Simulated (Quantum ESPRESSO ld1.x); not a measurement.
Input (ld1.x (Quantum ESPRESSO 7.5)):

```
 &input
    zed=101.0,
    iswitch=1,
    rel=2,
    dft='RXC-VWN',
    config='[Ne] 3s1',
    rel_dist='energy',
    lsmall=.true.,
    prefix='ld1',
    max_out_wfc=37,
    file_charge='ld1.rho',
 /
```

Output (excerpt):

```
     Program LD1 v.7.5 starts

     --------------------------- All-electron run ----------------------------

     dirac relativistic calculation

     atomic number is101.00
     dft =RXC-VWN   lsd =0 sic =0 latt =0  beta=0.20 tr2=1.0E-14
     Exchange-correlation= RXC-VWN
                           (   3   2   0   0   0   0   0)
     mesh =2153 r(mesh) =  99.57185 a.u. xmin = -8.00 dx = 0.00800
     1 Ry =  13.60569312 eV, c = 137.03599908

     n l j   nl                  e(Ry)          e(Ha)          e(eV)
     Spin orbit split results
     1 0 0.5 1S 1( 2.00)    -11393.3809     -5696.6905   -155014.8448
     2 0 0.5 2S 1( 2.00)     -2758.1228     -1379.0614    -37526.1718
     2 1 0.5 2P 1( 2.00)     -2700.4732     -1350.2366    -36741.8095
     2 1 1.5 2P 1( 4.00)     -2241.2242     -1120.6121    -30493.4090
     3 0 0.5 3S 1( 1.00)     -1128.9945      -564.4973    -15360.7533
     Averaged results
     1 0     1S 1( 2.00)    -11393.3809     -5696.6905   -155014.8448
     2 0     2S 1( 2.00)     -2758.1228     -1379.0614    -37526.1718
     2 1     2P 1( 6.00)     -2394.3072     -1197.1536    -32576.2092
     3 0     3S 1( 1.00)     -1128.9945      -564.4973    -15360.7533

     final scf error:  5.8E-15 reached in  12 iterations

     Etot =  -46469.428744 Ry,  -23234.714372 Ha, -632248.787090 eV

     Ekin =   65415.128387 Ry,   32707.564193 Ha,  890018.162434 eV
     Encl = -114329.460481 Ry,  -57164.730240 Ha,-1555531.554218 eV
     Eh   =    2703.301059 Ry,    1351.650529 Ha,   36780.284624 eV
     Exc  =    -258.397709 Ry,    -129.198854 Ha,   -3515.679931 eV
```

Run on one thread of a shared host, so times are rough (Intel(R) Xeon(R) Processor @ 2.60GHz): 0.54 s of CPU time, 0.56 s wall, 12 iterations on 2153 mesh points.
